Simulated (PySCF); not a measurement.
Al2(mu-Me)2(H)4 (C2H10Al2), SMILES [CH3][AlH2].[CH3][AlH2] (of the two monomers; the molecule is their bridged dimer), neutral, multiplicity 1.

Coordinates come from a ωB97X-D3(BJ)/def2-SVP optimisation. The isomer is the one that the SMILES or the coordinates give; other isomers of the formula were not compared.

Level of theory: C-PCM-M06-2X/def2-SVP (PySCF).

The values are the electrostatic part of the solvation free energy, E(continuum) − E(gas) at the gas-phase geometry, in a cavity of scaled van der Waals radii (PySCF's table); cavitation and dispersion terms are not included. A continuum can't describe solvent molecules that bind to the metal. In vacuum the orbital gap is 10.26 eV. The dipole moment in vacuum is 0.61 D.

Q: Estimate the values in water (ε = 78.36), n-hexane (ε = 1.88), tetrahydrofuran (ε = 7.43). (The exact figures need the calculation; the answer reports its results.)

A: 
```tsv
solvent	ε	ΔG(elec) (kcal/mol)	dipole (D)	gap (eV)
water	78.36	-6.3	0.79	10.69
n-hexane	1.88	-2.8	0.68	10.45
tetrahydrofuran	7.43	-5.4	0.76	10.63
```
